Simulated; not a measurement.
La24+, 33 electrons, occupied as [Ar] 3d10 4s2 4p3. All-electron calculation, scalar-relativistic Kohn-Sham, LDA (Slater exchange, Perdew-Zunger correlation), spin-polarised, spherical densities, point nucleus; open shells are filled with parallel spins first (spin-orbit coupling, left out, can overturn this in heavy ions). Program: a radial shooting solver on a logarithmic mesh with Libxc functionals.

Local quantities along the radius. ELF = 1/(1 + alpha^2) is the electron localisation function; alpha = (tau - tau_W)/tau_unif compares the Pauli kinetic energy density with that of the uniform gas (summed over spins); -r V(r) is the screened charge that the Kohn-Sham potential of spin up presents (atomic units); s = |grad rho|/(2 (3 pi^2)^(1/3) rho^(4/3)) is the reduced gradient; r v_xc is r times the local exchange-correlation potential of spin up (hartree bohr). tau is taken from the large components.

r (bohr)	ELF	alpha	-r V(r)	s	r v_xc
0.00144	0.999	0.02402	56.60	0.6844	-0.08083
0.001831	0.999	0.02496	56.49	0.6260	-0.09979
0.002346	0.999	0.02663	56.35	0.5820	-0.1235
0.002982	0.999	0.02920	56.17	0.5528	-0.1511
0.003821	0.999	0.03331	55.93	0.5350	-0.1847
0.004858	0.998	0.03948	55.64	0.5287	-0.2225
0.006225	0.998	0.04962	55.26	0.5336	-0.2668
0.007914	0.996	0.06594	54.80	0.5497	-0.3137
0.01014	0.991	0.09572	54.22	0.5794	-0.3643
0.01289	0.978	0.1502	53.52	0.6212	-0.4125
0.01652	0.934	0.2648	52.64	0.6750	-0.4574
0.021	0.802	0.4972	51.61	0.7206	-0.4932
0.02691	0.528	0.9458	50.35	0.7084	-0.5243
0.03421	0.336	1.406	48.91	0.5681	-0.5614
0.04384	0.370	1.305	47.19	0.3581	-0.6278
0.05574	0.582	0.8466	45.28	0.2826	-0.7213
0.07142	0.744	0.5861	43.05	0.3494	-0.8183
0.0908	0.714	0.6327	40.69	0.4687	-0.8757
0.1164	0.454	1.096	38.09	0.5229	-0.8926
0.1479	0.317	1.467	35.49	0.3386	-0.9360
0.188	0.545	0.9134	32.92	0.2134	-1.061
0.241	0.764	0.5565	30.45	0.3475	-1.171
0.3063	0.719	0.6248	28.46	0.6014	-1.141
0.3925	0.334	1.411	26.94	0.8328	-1.007
0.499	0.299	1.530	25.98	0.6119	-0.9875
0.6395	0.772	0.5440	25.37	0.7712	-1.008
0.8129	0.837	0.4408	24.93	1.632	-0.8484
1.042	0.468	1.067	24.54	4.186	-0.5359
1.324	0.030	5.682	24.25	13.57	-0.2506
1.697	0.000	77.62	24.08	67.64	-0.07721

On this mesh the ELF has minima near r = 0.039, 0.15, 0.44 bohr, which separate the shells, and maxima near 0.00100 (1.00), 0.081 (0.75), 0.27 (0.78), 0.72 (0.85).

Cost: the calculation behind this took 0.15 s of wall time on one thread of Arm Neoverse V2. The host was shared with other jobs, which can slow a run.
